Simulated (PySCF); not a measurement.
Isomers CH$_{12}$OSi$_{5}$:

A. SMILES C[SiH]1[SiH2][SiH2]O[SiH2][SiH2]1
B. SMILES [Si@H]1(C)[SiH2]O[SiH2][SiH2][SiH2]1
C. `[SiH2]1[SiH2][SiH](CO[SiH3])[SiH2]1`

Spectrum 1. 1H NMR (300 MHz, computed): δ 5.75 (m, 2H), 5.74 (m, 2H), 4.48 (m, 1H), 3.50 (m, 2H), 3.11 (m, 2H), 0.49 (d, 3H). 13C{1H} NMR (computed): δ -4.3 (CH3).

Spectrum 2. 1H NMR (300 MHz, computed): δ 4.87 (s, 3H), 4.86 (m, 1H), 4.28 (m, 2H), 4.28 (m, 2H), 4.19 (m, 1H), 4.16 (m, 1H), 3.99 (d, 2H). 13C{1H} NMR (computed): δ 60.6 (CH2).

Spectrum 3. 1H NMR (300 MHz, computed): δ 5.75 (m, 1H), 5.71 (m, 1H), 5.67 (m, 1H), 5.66 (m, 1H), 4.06 (m, 1H), 3.84 (m, 1H), 3.66 (m, 1H), 3.29 (m, 1H), 3.26 (m, 1H), 0.13 (d, 3H). 13C{1H} NMR (computed): δ -7.9 (CH3).

PySCF calculation with geometry from GFN2-xTB and σ from GIAO-PBE0/pcSseg-1; non-relativistic, one computed conformer, gas phase, one averaged value for each set of equivalent atoms.

Chemical shifts δ = σref − σ; TMS for 1H, 13C, all at this level. Where no couplings were computed, multiplicities follow the n + 1 count of equivalent neighbours, and m marks all less simple cases (inequivalent or close neighbours, rings, F or P nearby). Shifts are as computed. Against solution values, carbons near 30 ppm lie about +3 ppm off and those near 130 ppm about +5 ppm. Of 1211 compounds with measured shifts, 218 miss one by over three times the rms of a fit or turn the order of signals round; such compounds aren't used in these exercises.

Q: Match each spectrum to its structure.

A: 1–A, 2–C, 3–B.

- Spectrum 1 (A): a single 13C signal, at -4.3 ppm (methyl carbon bonded to Si); δH 0.49 is the hydrogen on a methyl carbon bonded to Si; δH 5.75 is the hydrogen on a silicon bonded to O, Si, in a 6-membered ring.
- Spectrum 2 (C): a single 13C signal, at 60.6 ppm (sp3 CH2 bonded to O and Si); δH 3.99 is the hydrogen on an sp3 CH2 bonded to O and Si; δH 4.87 is the hydrogen on a silicon bonded to O.
- Spectrum 3 (B): a single 13C signal, at -7.9 ppm (methyl carbon bonded to Si); δH 0.13 is the hydrogen on a methyl carbon bonded to Si; δH 5.75 is the hydrogen on a silicon bonded to O, Si, in a 6-membered ring.

Time and hardware: 3 timed runs behind this (PBE0/pcSseg-1 NMR shielding; inputs of 19 atoms) took 45 to 46 s of wall time each, on one thread of Arm Neoverse V1. The hosts were shared, so the times are rough.
